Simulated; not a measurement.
CH5B4, that is [closo-2-CB4 (H on C)]- with one electron fewer. The state is a doublet with charge 0. Geometry B3LYP-D4/def2-SVPD, that of the charge -1 singlet; atoms count from 1.

Cartesian coordinates in Å:
```
C 0.276 0.717 -0.410
B -1.047 -0.204 0.167
B 0.053 0.604 1.127
B -0.064 -0.632 -1.111
B 0.680 -0.749 0.377
H 0.623 1.618 -0.927
H -2.247 -0.234 0.248
H 0.176 1.351 2.059
H -0.050 -1.024 -2.246
H 1.600 -1.447 0.716
```

Estimate the Mulliken populations from the PBE0/def2-TZVPD orbitals of the program.


| atom | charge (e) | spin (α − β) |
| --- | --- | --- |
| C1 | -0.12 | -0.20 |
| B2 | -0.31 | 0.40 |
| B3 | 0.09 | 0.22 |
| B4 | 0.09 | 0.22 |
| B5 | -0.31 | 0.40 |
| H6 | 0.22 | 0.00 |
| H7 | 0.08 | -0.01 |
| H8 | 0.09 | -0.01 |
| H9 | 0.09 | -0.01 |
| H10 | 0.08 | -0.01 |
Mulliken values and Mayer orders depend strongly on the basis. With diffuse functions, as here, like atoms can get unlike values, and bond orders can come out too low or too high.

Where does the spin sit?

Summed by element: C -0.20, B 1.24, H -0.04, of 1 unpaired in all. Largest on single atoms: B2 0.40, B5 0.40, B4 0.22.

And the Mayer bond orders between bonded heavy atoms (over 0.3)?

C1–B2 0.51 (1.71 Å); C1–B3 1.16 (1.56 Å); C1–B4 1.16 (1.56 Å); C1–B5 0.51 (1.71 Å); B2–B3 0.77 (1.67 Å); B2–B4 0.77 (1.67 Å); B2–B5 1.18 (1.82 Å); B3–B5 0.76 (1.67 Å); B4–B5 0.77 (1.67 Å).
